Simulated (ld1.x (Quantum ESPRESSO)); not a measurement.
**Pseudopotential generation for tungsten (W): TM, PBE, scalar-relativistic.**

ld1.x (Quantum ESPRESSO) 7.5 input, shortened:

```
&input
   title='W', zed=74., rel=1, dft='PBE', iswitch=3,
   config='[Xe] 4f14 5d4 6s1.5 6p0'
 /
 &inputp
   pseudotype=2, tm=.true., lloc=0,
   nlcc=.false.
 /
3
6P  2  1   0.00   0.00  2.60  2.60  0.0
5D  3  2   4.00   0.00  2.50  2.50  0.0
6S  1  0   1.50   0.00  2.75  2.75  0.0
 &test
   configts(1)='5d4 6s1.5 6p0'
 /
```

All-electron outer shells of the reference configuration (PBE, scalar-relativistic, ld1.x):

```tsv
shell	level (eV)	outermost node (bohr)	outermost maximum (bohr)
4f	-36.79	–	0.43
6s	-8.86	1.28	2.61
5d	-7.98	0.63	1.49
6p	-3.97	1.53	3.52
```

Calculated quality:

```json
{"Cutoffs needed": "30 Ry and 35 Ry (the cutoffs (Ry, on a coarse ladder) from which the occupation-weighted sum of valence levels, in a spherical-Bessel basis at the reference potential, stays within 10 and 1 mRy of its value at 400 Ry)", "Ghost test": "no extra level below or beside the all-electron valence levels (p, d, s, f tested) (spherical-Bessel basis up to 400 Ry, 20 bohr box)", "Largest excitation error": "+84 meV (all-electron minus pseudo) for 5d2 6s0 6p0, out of 7 test configurations"}
```

Generation and tests took about 2 s on one core of a shared server CPU.
